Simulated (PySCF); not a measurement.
Intended: HF$_{3}$Si (SMILES F[SiH](F)F), singlet, at a GFN2-xTB geometry, HF/6-31G, TDA (PySCF).

Input for PySCF:
```python
from pyscf import gto, scf, tdscf

mol = gto.Mole()
mol.atom = '''
    Si    0.06539860   -0.10066120    0.34747042
    F    -0.34845040    1.41762779    0.20424052
    F     1.31445411   -0.28651835   -0.60242681
    F    -1.10322320   -0.91990190   -0.33087686
    H     0.31939493   -0.49161106    1.69698253
'''
mol.basis = '6-31g'
mol.verbose = 4
mol.build()

mf = scf.RHF(mol)
mf.kernel()
td = mf.TDA()
td.nstates = 5
td.max_cycle = 1
td.kernel()
td.analyze()
```

What the program printed (banner, timings and long lists left out):

```
eigh max_cycle = 1

TD-SCF states [0, 1, 2, 3, 4] not converged.
Excitation energies (eV)
[13.88166799 13.88166801 14.92002208 16.04111961 16.04111973]

** Singlet excitation energies and oscillator strengths **
Excited State   1:     13.88167 eV     89.32 nm  f=0.2017
      20 -> 23       -0.11212
      21 -> 22        0.69801
Excited State   2:     13.88167 eV     89.32 nm  f=0.2017
      20 -> 22       -0.11212
      21 -> 23       -0.69801
Excited State   3:     14.92002 eV     83.10 nm  f=0.5958
      21 -> 24        0.70711
Excited State   4:     16.04112 eV     77.29 nm  f=0.2065
      20 -> 22        0.69344
      21 -> 23       -0.11139
Excited State   5:     16.04112 eV     77.29 nm  f=0.2065
      20 -> 23       -0.69344
      21 -> 22       -0.11139

** Transition electric dipole moments (AU) **
state          X           Y           Z        Dip. S.      Osc.
  1         0.7258     -0.1763     -0.1877      0.5931      0.2017
  2        -0.2180     -0.7194     -0.1674      0.5931      0.2017
  3        -0.2271      0.3496     -1.2067      1.6299      0.5958
  4        -0.1387     -0.6899     -0.1737      0.5253      0.2065
  5        -0.6996      0.1002      0.1607      0.5253      0.2065

** Transition velocity dipole moments (imaginary part, AU) **
state          X           Y           Z        Dip. S.      Osc.
  1         0.2447     -0.0594     -0.0633      0.0674      0.0881
  2        -0.0735     -0.2426     -0.0564      0.0674      0.0881
  3        -0.0877      0.1349     -0.4658      0.2429      0.2953
  4        -0.0597     -0.2971     -0.0748      0.0975      0.1102
  5        -0.3013      0.0432      0.0692      0.0975      0.1102

** Transition magnetic dipole moments (imaginary part, AU) **
state          X           Y           Z
  1        -0.3723     -1.2284     -0.2858
  2        -1.2393      0.3010      0.3205
  3         0.0000      0.0000     -0.0000
  4        -0.3127      0.0448      0.0718
  5         0.0620      0.3084      0.0777
```

Find the mistake and give the fix.

td.max_cycle is too small. The run doesn't converge: `TD-SCF states [0, 1, 2, 3, 4] not converged.`. Mend: leave the default.
```diff
 td.nstates = 5
-td.max_cycle = 1
 td.kernel()
```
The mended run converges to excitation energies of 13.21, 13.21, 13.93, 14.12 and 14.12 eV, all below the unconverged ones. The ground-state SCF energy, -587.83899 Eh, is the same in both runs.
